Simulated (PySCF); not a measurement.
## ZnMe2(SMe2)2: computed shieldings and shifts

ZnMe2(SMe2)2, C6H18S2Zn, point group C1.

Geometry (Å), atoms numbered from 1 in this order:
```xyz
27

Zn    0.8311   -0.0904    0.5621
C     0.1687   -0.2790    2.4269
H    -0.8710   -0.6466    2.4785
H     0.1997    0.6738    2.9867
H     0.7853   -0.9870    3.0076
C     2.3011    0.0229   -0.7721
H     2.0158    0.5860   -1.6780
H     2.6505   -0.9697   -1.1110
H     3.1902    0.5248   -0.3525
S    -0.8149    1.8167   -0.3771
C     0.0985    3.1484    0.4234
C    -2.2290    1.6634    0.7280
H     0.3302    2.8837    1.4659
H    -0.4616    4.0940    0.3866
H     1.0393    3.2638   -0.1325
H    -1.8947    1.4590    1.7545
H    -2.8558    2.5663    0.6945
H    -2.8128    0.8033    0.3719
S    -0.9144   -1.6729   -0.7396
C     0.0176   -3.1730   -0.3816
C    -0.4478   -1.3879   -2.4564
H     1.0908   -3.0122   -0.5637
H    -0.3461   -4.0201   -0.9811
H    -0.1337   -3.3927    0.6842
H     0.6434   -1.2977   -2.5477
H    -0.8286   -2.1894   -3.1059
H    -0.9042   -0.4331   -2.7513
```

GIAO calculations in PySCF on the PBE0-D3(BJ)/def2-SVP structure: isolated species, non-relativistic, equivalent atoms averaged; basis pcSseg-1 (pcSseg-2 on Zn).

Question: Give the isotropic shieldings (ppm) with B3LYP, PBE, PBE0.

Answer: 
```json
{"atoms": "Zn1", "environment": "Zn bonded to 2 C, 2 S", "B3LYP": "1412", "PBE": "1332", "PBE0": "1431"}
{"atoms": "S10/S19", "environment": "sulfur bonded to 2 C, Zn", "B3LYP": "565", "PBE": "563", "PBE0": "598"}
{"atoms": "C11/C12/C20/C21", "environment": "carbon bonded to S, 3 H", "B3LYP": "157.0", "PBE": "157.3", "PBE0": "163.1"}
{"atoms": "C2/C6", "environment": "carbon bonded to Zn, 3 H", "B3LYP": "196.7", "PBE": "197.0", "PBE0": "202.3"}
{"atoms": "H13/H14/H15/H16/H17/H18/H22/H23/H24/H25/H26/H27", "environment": "hydrogen on a carbon bonded to S", "B3LYP": "29.42", "PBE": "29.23", "PBE0": "29.32"}
{"atoms": "H3/H4/H5/H7/H8/H9", "environment": "hydrogen on a carbon bonded to Zn", "B3LYP": "32.22", "PBE": "31.96", "PBE0": "32.15"}
{"atoms": "HOMO–LUMO gap (eV)", "environment": "–", "B3LYP": "6.19", "PBE": "4.55", "PBE0": "6.67"}
```

Question: And the chemical shifts, against references computed in the same way?

Answer: 
| atoms | nucleus, reference | B3LYP | PBE | PBE0 |
| --- | --- | --- | --- | --- |
| S10/S19 | ³³S, CS2 | -80 | -72 | -102 |
| C11/C12/C20/C21 | ¹³C, TMS | 22.3 | 22.7 | 21.3 |
| C2/C6 | ¹³C, TMS | -17.5 | -17.0 | -17.9 |
| H13/H14/H15/H16/H17/H18/H22/H23/H24/H25/H26/H27 | ¹H, TMS | 1.96 | 1.97 | 1.95 |
| H3/H4/H5/H7/H8/H9 | ¹H, TMS | -0.84 | -0.76 | -0.88 |

Question: Which part of the shielding of Zn1 depends on the functional?

Answer: Diamagnetic: B3LYP 2528, PBE 2528, PBE0 2528 ppm; paramagnetic: B3LYP -1117, PBE -1197, PBE0 -1098 ppm. The diamagnetic part, set mainly by inner electrons, hardly moves; the paramagnetic part goes with low-lying magnetically allowed excitations and carries the spread.

Wall time of the runs with 27 atoms in the input: PBE/pcSseg-1 Zn:pcSseg-2 NMR shielding, 84 s; B3LYP/pcSseg-1 Zn:pcSseg-2 NMR shielding, 85 s; PBE0/pcSseg-1 Zn:pcSseg-2 NMR shielding, 98 s. They ran on 2 threads of Intel Xeon Platinum 8375C. Each time covers all that its run computed. The hosts were shared with other jobs, which can slow a run.
